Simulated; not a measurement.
Start from `C1[SiH2]S1` and change one atom or group to get `CC1[SiH2]S1`.

PBE0-D4/def2-TZVP geometries, multiplicity 1.

| property | `C1[SiH2]S1` |
| --- | --- |
| size of the dipole moment (ωB97M-V/def2-TZVPP) / D | 1.77 |
| HOMO energy (B3LYP/def2-TZVPP) / eV | -6.73 |
| LUMO energy (PBE/def2-TZVPP) / eV | -1.22 |
| HOMO energy (PBE0/def2-TZVPP) / eV | -6.98 |
| HOMO–LUMO gap (B3LYP/def2-TZVPP) / eV | 6.12 |
| HOMO–LUMO gap (ωB97M-V/def2-TZVPP) / eV | 10.51 |

(1) Give the same properties after the change, and the shifts. (An estimate is asked.)

Results:

(1) The program gave:
```csv
property,`CC1[SiH2]S1`,shift
size of the dipole moment (ωB97M-V/def2-TZVPP) / D,1.86,0.09
HOMO energy (B3LYP/def2-TZVPP) / eV,-6.67,0.06
LUMO energy (PBE/def2-TZVPP) / eV,-1.20,0.02
HOMO energy (PBE0/def2-TZVPP) / eV,-6.93,0.05
HOMO–LUMO gap (B3LYP/def2-TZVPP) / eV,6.10,-0.02
HOMO–LUMO gap (ωB97M-V/def2-TZVPP) / eV,10.47,-0.04
```

The zero-point energy changes by 74.2 kJ/mol with +9 modes. Dipoles are sizes alone; their direction can turn.

B3LYP here is the variant with VWN-RPA as its local correlation; programs differ in this.

Positive LUMOs are unbound, so they and the gaps depend on the basis.

Wall times of runs on species here (7 to 10 atoms): PBE0-D4/def2-TZVPP single point (2 runs), 2.8 to 4.4 s each; PBE0-D4/def2-TZVP vibrational analysis (2 runs), 1.8 to 3.2 min each. They ran on 2 threads of AMD EPYC 7R43 or Arm Neoverse V1. The hosts were shared, and the program was a development build.
